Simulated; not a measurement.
Reactions of ClGeH7N2OSi (`[NH2][GeH2][O][SiH](N)Cl`).

Program: an electronic-structure code. Geometries: PBE0-D4/def2-TZVP. ΔE: electronic, gas phase. CCSD(T)/CBS adds triple-zeta CCSD(T) − MP2 to the extrapolated MP2 energy (def2 sets, frozen cores). This one scheme is used for every species, atoms too. DFT in def2-TZVPP. Open shells (•) are unrestricted, without spin–orbit coupling. Spin–orbit coupling would lower the free atoms: a little for Cl, O, Si; clearly for Ge. Bonds to Ge are less sure, by a few kJ/mol each and by 10 to 20 or more in all where they break to atoms, as the def2 sets lack core-valence functions. Scalar relativity is left out up to krypton. Each species was taken in one conformer, which may not be the lowest.

```json
{"reaction": "`[NH2][GeH2][O][SiH](N)Cl` + `N[SiH](N)F` → `N[Si@H](F)N[Si@@H](N)Cl` + `[NH2][GeH2][OH]`", "r2SCAN-D4 (kJ/mol)": "68", "PBE0-D4 (kJ/mol)": "64", "B2PLYP (kJ/mol)": "69", "ωB97X-V (kJ/mol)": "68", "CCSD(T)/CBS(def2) (kJ/mol)": "67"}
{"reaction": "`[NH2][GeH2][O][SiH](N)Cl` + `[NH2][GeH2][SiH](N)O` → `N[Si@H](Cl)[Si@@H](N)O` + `[NH2][GeH2][O][GeH2][NH2]`", "r2SCAN-D4 (kJ/mol)": "89", "PBE0-D4 (kJ/mol)": "86", "B2PLYP (kJ/mol)": "89", "ωB97X-V (kJ/mol)": "86", "CCSD(T)/CBS(def2) (kJ/mol)": "90"}
{"reaction": "`[NH2][GeH2][O][SiH](N)Cl` + `BC` → `B[CH2][GeH2][NH2]` + `N[SiH](O)Cl`", "r2SCAN-D4 (kJ/mol)": "55", "PBE0-D4 (kJ/mol)": "50", "B2PLYP (kJ/mol)": "58", "ωB97X-V (kJ/mol)": "61", "CCSD(T)/CBS(def2) (kJ/mol)": "53"}
{"reaction": "`[NH2][GeH2][O][SiH](N)Cl` + silanol → `N[SiH](Cl)O[SiH3]` + `[NH2][GeH2][OH]`", "r2SCAN-D4 (kJ/mol)": "13", "PBE0-D4 (kJ/mol)": "14", "B2PLYP (kJ/mol)": "11", "ωB97X-V (kJ/mol)": "14", "CCSD(T)/CBS(def2) (kJ/mol)": "12"}
{"reaction": "`[NH2][GeH2][O][SiH](N)Cl` + H–F → `[NH2][GeH2][O][SiH](N)F` + HCl", "r2SCAN-D4 (kJ/mol)": "-49", "PBE0-D4 (kJ/mol)": "-40", "B2PLYP (kJ/mol)": "-54", "ωB97X-V (kJ/mol)": "-49", "CCSD(T)/CBS(def2) (kJ/mol)": "-46"}
{"reaction": "`[NH2][GeH2][O][SiH](N)Cl` → Cl• + Ge• + 7 H• + 2 N• + O• + Si•", "r2SCAN-D4 (kJ/mol)": "4437", "PBE0-D4 (kJ/mol)": "4405", "B2PLYP (kJ/mol)": "4388", "ωB97X-V (kJ/mol)": "4483", "CCSD(T)/CBS(def2) (kJ/mol)": "4470"}
{"reaction": "`[NH2][GeH2][O][SiH](N)Cl` → `N[Si]Cl` + `[NH2][GeH2][OH]`", "r2SCAN-D4 (kJ/mol)": "277", "PBE0-D4 (kJ/mol)": "267", "B2PLYP (kJ/mol)": "256", "ωB97X-V (kJ/mol)": "277", "CCSD(T)/CBS(def2) (kJ/mol)": "268"}
{"reaction": "`[NH2][GeH2][O][SiH](N)Cl` + `C=N` → `C=[N][GeH2][NH2]` + `N[SiH](O)Cl`", "r2SCAN-D4 (kJ/mol)": "53", "PBE0-D4 (kJ/mol)": "51", "B2PLYP (kJ/mol)": "50", "ωB97X-V (kJ/mol)": "56", "CCSD(T)/CBS(def2) (kJ/mol)": "53"}
{"reaction": "`[NH2][GeH2][O][SiH](N)Cl` + `OBF` → `[NH2][GeH2][O]BF` + `N[SiH](O)Cl`", "r2SCAN-D4 (kJ/mol)": "16", "PBE0-D4 (kJ/mol)": "18", "B2PLYP (kJ/mol)": "12", "ωB97X-V (kJ/mol)": "16", "CCSD(T)/CBS(def2) (kJ/mol)": "16"}
{"reaction": "`[NH2][GeH2][O][SiH](N)Cl` + `N[SiH](F)S` → `N[Si@H](F)S[Si@@H](N)Cl` + `[NH2][GeH2][OH]`", "r2SCAN-D4 (kJ/mol)": "73", "PBE0-D4 (kJ/mol)": "66", "B2PLYP (kJ/mol)": "81", "ωB97X-V (kJ/mol)": "77", "CCSD(T)/CBS(def2) (kJ/mol)": "75"}
```

Largest T1 diagnostic: 0.013, for `OBF`.

Wall times of runs on species here (2 to 14 atoms): PBE0-D4/def2-TZVPP single point (22 runs), 0.15 to 14 s each on 2 to 4 threads, plus one NVIDIA H100 GPU for 8 of the runs; r2SCAN-D4/def2-TZVPP single point (22 runs), 0.5 to 15 s each on 2 to 4 threads, plus one NVIDIA H100 GPU for 8 of the runs; wB97X-V/def2-TZVPP single point (22 runs), 0.4 to 13 s each on 2 to 4 threads, plus one NVIDIA H100 GPU for 8 of the runs; CCSD(T)/def2-TZVPP single point (22 runs), 0.25 s to 3.4 min each on 2 to 4 threads, plus one NVIDIA H100 GPU for 8 of the runs; PBE0-D4/def2-TZVP relaxation (22 runs), 0.65 s to 2.8 min each on 2 to 4 threads, plus one NVIDIA H100 GPU for 8 of the runs; PBE0-D4/def2-TZVP vibrational analysis (13 runs), 1.2 s to 2.2 min each on 2 to 4 threads, plus one NVIDIA H100 GPU for one of the runs. They ran on various AMD EPYC and Arm Neoverse processors (where recorded). Some hosts and some GPUs were shared, and the program was a development build.
